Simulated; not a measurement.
Reactions of C₂H₉B₂N (`BN(C)BC`).

Calculated with an electronic-structure code (gas phase, PBE0-D4/def2-TZVP geometries, no zero-point term in ΔE). CCSD(T)/CBS is the MP2 limit (def2-TZVPP, def2-QZVPP) plus CCSD(T) − MP2 in def2-TZVPP, frozen cores. This one scheme is used for every species. Triplets are unrestricted, without spin–orbit coupling. One conformer a species, not always the lowest.

(1) Order these by ΔE at CCSD(T)/CBS, lowest first. (Best estimate.)
A. `BN(C)BC` + `NCF` → `CBNCF` + `BNC`
B. `BN(C)BC` + `S[SiH2]Cl` → `CBS` + `BN(C)[SiH2]Cl`
C. `BN(C)BC` + `O[Si](O)(O)O` → `BO[Si](O)(O)O` + `CBNC`
D. `BN(C)BC` + `C#CF` → `BC#CF` + `CBNC`
E. `BN(C)BC` + `CCOC` → `BCOC` + `CBN(C)C`
F. `BN(C)BC` → `BN(B)C` + `[CH2]` (triplet)
G. `BN(C)BC` + `BC[SiH2]CC` → `CB[SiH2]CC` + `BCN(B)C`
H. `BN(C)BC` + `CC1(C)C=N1` → `BC1(C)C=N1` + `CBN(C)C`

Largest T1 diagnostic: 0.014, for `BC#CF`.

Answers

(1) A (-38.1 kJ/mol), C (-25.8 kJ/mol), B (+9.7 kJ/mol), D (+43.1 kJ/mol), H (+126.2 kJ/mol), E (+141.3 kJ/mol), G (+211.3 kJ/mol), F (+483.4 kJ/mol).

Wall-clock times of runs on species here: PBE0-D4/def2-TZVP vibrational analysis (16 runs), 1.9 s to 5.2 min each. They ran on 2 to 4 threads of various AMD EPYC, Arm Neoverse and Intel Xeon processors (where recorded), plus one NVIDIA H100 GPU for one of the runs. Some shared hosts and GPUs; development build.
